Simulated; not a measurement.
Several starts with the same atoms were relaxed. Ti2H8. Multiplicity 1 throughout.

Level of theory: PBE0-D3(BJ)/def2-TZVP, restricted.

|  | start | first stationary point | final structure | point group | ΔE (kcal/mol) |
|---|---|---|---|---|---|
| A | direct bond, ends eclipsed | minimum | three-dimensional, 13 bonds (4 H with 2 neighbours, 2 Ti with 7 neighbours) | C2h | 2.6 |
| B | direct bond, ends staggered | first-order saddle (Ci; mode on H; against the end: sorted bond angles differing by up to 22°; H–Ti–H–Ti torsions 0/2° against 0/48°) | three-dimensional, 11 bonds (2 H with 2 neighbours, 2 Ti with 6 neighbours) | C2h | 12.2 |
| C | two monomers face to face | saddle of order 2 (D4d; mode on H) | three-dimensional, 12 bonds (3 H with 2 neighbours, 1 Ti with 6 neighbours, 1 Ti with 7 neighbours) | Cs | 0.0 |

A symmetric start tends to keep its symmetry and may stop on a saddle point; such points were followed down their imaginary modes. ΔE is the electronic energy of the final structure above the lowest one found. Bonds are judged by distance (1.2 times the sum of covalent radii, 1.32 for bridging hydrogen, 1.5 where pieces are held stiffly; atoms across a flat four-ring of two O, N, S or halogen bridges, and doubly bridged s-block atoms, are not joined). A few starts can't show that the lowest structure is among them.
